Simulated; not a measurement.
The numbers below are computed, except where a source is named.
Ti II, 21 electrons, occupied as [Ne] 3s2 3p5.5 3d2 4s1 4p0.5 (fractional occupations, a model configuration).

Level of theory: scalar-relativistic Kohn-Sham, RPBE, spin-polarised, spherical densities, point nucleus; open shells are filled with parallel spins first (a radial shooting solver on a logarithmic mesh with Libxc functionals).

Energy parts (hartree):
| part | energy |
|---|---|
| total | -852.80566 |
| kinetic | 860.03083 |
| electron-nucleus | -2018.97243 |
| Hartree | 347.96564 |
| exchange-correlation | -41.82970 |

Orbitals (lengths in bohr, moments of r in powers of bohr; r(90%) holds 90 % of the orbital's charge):
| orbital | occ. | eigenvalue (hartree) | <r^4> | r(90%) | <1/r> |
|---|---|---|---|---|---|
| 1s up | 1 | -179.4316 | 0.0001091 | 0.124 | 21.81 |
| 1s down | 1 | -179.4237 | 0.0001091 | 0.124 | 21.81 |
| 2s up | 1 | -20.19287 | 0.02745 | 0.505 | 4.549 |
| 2s down | 1 | -20.16371 | 0.02728 | 0.504 | 4.553 |
| 2p up | 3 | -16.78081 | 0.02217 | 0.477 | 4.450 |
| 2p down | 3 | -16.75383 | 0.02200 | 0.476 | 4.454 |
| 3s up | 1 | -2.75719 | 2.128 | 1.49 | 1.406 |
| 3s down | 1 | -2.65045 | 2.147 | 1.49 | 1.403 |
| 3p up | 3 | -1.87494 | 3.145 | 1.64 | 1.278 |
| 3p down | 2.5 | -1.76953 | 3.205 | 1.65 | 1.274 |
| 3d up | 2 | -0.56814 | 14.67 | 2.38 | 0.9491 |
| 3d down | 0 | -0.46920 | 15.52 | 2.42 | 0.9387 |
| 4s up | 1 | -0.44788 | 162.7 | 4.41 | 0.4334 |
| 4p up | 0.5 | -0.29372 | 364.4 | 5.43 | 0.3559 |

The highest occupied level is 4p up at -7.993 eV. The configuration is held as typed, so some empty levels lie below it. Summed over all electrons, <r^2> = 33.42 bohr^2, which gives a Langevin (diamagnetic) susceptibility term of -26.5 x 10^-6 cm^3/mol.

Timing: the calculation behind this needed 0.16 s (wall time) on one thread of Intel Xeon Platinum 8375C. The host was shared with other jobs.
